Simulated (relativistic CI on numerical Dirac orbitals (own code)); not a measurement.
# Th84+: computed level list

Calculated at this level of theory: Dirac-Coulomb-Breit CI, KLI orbitals optimised for each configuration, model QED, unscaled Slater integrals (own radial code, finite nucleus).

Configurations in the expansion (outside the closed core 1s2): 2s²2p², 2s2p³, 2p⁴, 2s²2p3s, 2p³3s, 2s²2p3p, 2p³3p, 2s²2p3d, 2p³3d, 2s2p²3s, 2s2p²3p, 2s2p²3d, 2s²2p4s, 2s²2p4p, 2s²2p4d, 2s²2p4f. Levels of other configurations are missing.

The lowest level is 2s²2p² ³P0, with 67 % of that term; Hund's rules for 2s²2p² give ³P with J = 0, in agreement.

```csv
No.,Configuration,Term,J,E (eV),%,Next component (%),Landé g
1,2s²2p²,³P,0,0.0,67,33 ¹S,
2,2s²2p²,³P,1,3581.8,100,,1.452
3,2s²2p²,¹D,2,3598.9,66,34 ³P,1.109
4,2s2p³(2P°),³P°,2,4008.4,49,24 ⁵S°,1.454
5,2s2p³(2P°),¹P°,1,4125.1,32,29 ³D°,1.107
6,2s²2p²,³P,2,7226.5,65,34 ¹D,1.275
7,2s²2p²,¹S,0,7311.3,67,32 ³P,
8,2s2p³(4S°),⁵S°,2,7556.7,51,46 ³D°,1.529
9,2s2p³(2D°),³D°,3,7603.5,100,,1.271
10,2s2p³(2P°),³P°,0,7697.7,100,,
11,2s2p³(4S°),³S°,1,7727.0,54,44 ³D°,1.288
12,2s2p³(2D°),¹D°,2,7732.7,74,21 ³D°,1.023
13,2s2p³(2P°),³P°,1,7739.2,65,33 ¹P°,1.258
14,2p⁴,³P,2,8183.8,67,32 ¹D,1.282
15,2p⁴,¹S,0,8270.9,65,34 ³P,
16,2s2p³(2P°),³P°,2,11281.5,51,20 ⁵S°,1.426
17,2s2p³(2P°),¹P°,1,11397.1,35,26 ³D°,1.128
18,2p⁴,³P,1,11795.3,100,,1.452
19,2p⁴,¹D,2,11812.6,67,33 ³P,1.102
20,2p⁴,³P,0,15484.5,66,34 ¹S,
21,2s²2p3s,³P°,0,16754.6,100,,
22,2s²2p3s,³P°,1,16758.3,67,33 ¹P°,1.278
23,2s²2p3p,³D,1,16875.8,74,22 ¹P,0.611
24,2s²2p3p,³P,0,16947.4,67,33 ¹S,
25,2s2p²(3P)<4P>3s,⁵P,1,17152.8,39,32 ³S,1.963
26,2s2p²(3P)<4P>3s,³P,0,17208.0,67,32 ¹S,
27,2s2p²(1S)<2S>3p,³P°,1,17286.3,33,20 ⁵D°,1.297
28,2s2p²(1S)<2S>3p,³P°,0,17288.6,54,39 ⁵D°,
29,2s²2p3p,³D,2,17965.5,51,33 ¹D,1.129
30,2s²2p3p,³P,1,17966.8,49,30 ³S,1.491
31,2s²2p3d,³F°,2,18046.2,75,20 ¹D°,0.728
32,2s²2p3d,³D°,1,18075.0,50,33 ¹P°,0.823
33,2s²2p3d,³P°,2,18316.9,44,33 ³D°,1.292
34,2s²2p3d,³F°,3,18323.8,45,33 ¹F°,1.080
35,2s2p²(1S)<2S>3p,³P°,2,18369.9,34,16 ⁵P°,1.457
36,2s2p²(3P)<4P>3p,³D°,1,18374.7,29,27 ³P°,1.146
37,2s2p²(1S)<2S>3d,³D,1,18447.5,48,33 ⁵F,0.479
38,2s2p²(1S)<2S>3d,³D,2,18453.0,30,17 ³F,1.079
39,2s2p²(1S)<2S>3d,³D,3,18714.2,39,16 ⁵D,1.309
40,2s2p²(1S)<2S>3d,³D,2,18735.3,26,25 ³F,1.041
41,2s²2p3s,³P°,2,20417.2,99,1 2p³3s ³P°,1.451
42,2s²2p3s,¹P°,1,20429.4,66,33 ³P°,1.105
43,2s²2p3p,³P,1,20566.4,49,28 ³S,1.435
44,2s²2p3p,³D,2,20567.1,48,33 ¹D,1.122
45,2s2p²(3P)<4P>3s,⁵P,2,20701.5,83,8 ³P,1.699
```

Energies count from the lowest computed level; ° marks odd parity. Percentages are summed over parent terms; the parents shown are those of the largest component, closed shells are left out there, and <> holds an intermediate term.

The mean weight of the leading LS term, summed over parents, in these 45 levels is 60 %, and that of the leading jj configuration (from the same eigenvectors) 99 %, so jj coupling describes them better and the LS labels are nominal.

At this charge energies of transitions that change n are usually good to better than 1 %, and those within a shell (Δn = 0) to a few per cent.

LS names give the leading component of a level, which can be under half, so a name can repeat, a term be missing and a line seem to break the LS rules.

Run time: the run behind this took 0.88 s on one thread (processor not recorded).
